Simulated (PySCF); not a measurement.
Someone meant to run TPSS/aug-cc-pVDZ (PySCF) on FOS, doublet, at a GFN2-xTB geometry.

Here is a job for PySCF.
```python
from pyscf import gto, scf, dft

mol = gto.M(
    atom='''
O    -1.195029   -0.511793    0.028757
S    -0.140285    0.464799    0.000719
F     1.311644   -0.371382   -0.026840
''',
    basis='aug-cc-pvdz',
    charge=0,
    spin=1,
    verbose=4,
)

mf = dft.UKS(mol)
mf.xc = 'tpss'
mf.max_cycle = 3
mf.kernel()
```

It wrote (shortened):

```
number of NR pGTOs = 120
number of NR cGTOs = 73
basis = aug-cc-pvdz
ecp = {}

******** <class 'pyscf.dft.uks.UKS'> ********
method = UKS
initial guess = minao
damping factor = 0
level_shift factor = 0
DIIS = <class 'pyscf.scf.diis.CDIIS'>
diis_start_cycle = 1
diis_space = 8
diis_damp = 0
SCF conv_tol = 1e-09
SCF conv_tol_grad = None
SCF max_cycles = 3
direct_scf = True
direct_scf_tol = 1e-13
number electrons alpha = 17  beta = 16
XC library pyscf.dft.libxc version 7.1.2
    S. Lehtola, C. Steigemann, M. J. T. Oliveira, and M. A. L. Marques,  SoftwareX 7, 1–5 (2018)
XC functionals = tpss
    J. Tao, J. P. Perdew, V. N. Staroverov, and G. E. Scuseria,  Phys. Rev. Lett. 91, 146401 (2003)
    J. P. Perdew, J. Tao, V. N. Staroverov, and G. E. Scuseria,  J. Chem. Phys. 120, 6898 (2004)
    J. Tao, J. P. Perdew, V. N. Staroverov, and G. E. Scuseria,  Phys. Rev. Lett. 91, 146401 (2003)
    J. P. Perdew, J. Tao, V. N. Staroverov, and G. E. Scuseria,  J. Chem. Phys. 120, 6898 (2004)
radial grids:
    Treutler-Ahlrichs [JCP 102, 346 (1995); DOI:10.1063/1.469408] (M4) radial grids

becke partition: Becke, JCP 88, 2547 (1988); DOI:10.1063/1.454033
pruning grids: <function nwchem_prune>
grids dens level: 3
symmetrized grids: False
atomic radii adjust function: <function treutler_atomic_radii_adjust>
small_rho_cutoff = 0
Set gradient conv threshold to 3.16228e-05
tot grids = 47224
init E= -573.730542048365

cycle= 1 E= -573.106245350917  delta_E= 0.624  |g|= 0.65  |ddm|= 1.37
cycle= 2 E= -571.504997928178  delta_E=  1.6  |g|= 1.92  |ddm|=  1.6
cycle= 3 E= -573.181403134703  delta_E= -1.68  |g|= 0.494  |ddm|= 1.44
SCF not converged.
SCF energy = -573.181403134703 after 3 cycles  <S^2> = 0.75236716  2S+1 = 2.0023658
```

Question: Why isn't this the intended calculation, and what should change?

Answer: max_cycle is too small for the SCF. The run doesn't converge: `SCF not converged.`. Mend: leave the default of 50.
```diff
 mf.xc = 'tpss'
-mf.max_cycle = 3
 mf.kernel()
```
The mended run converges to -573.27719 Eh.
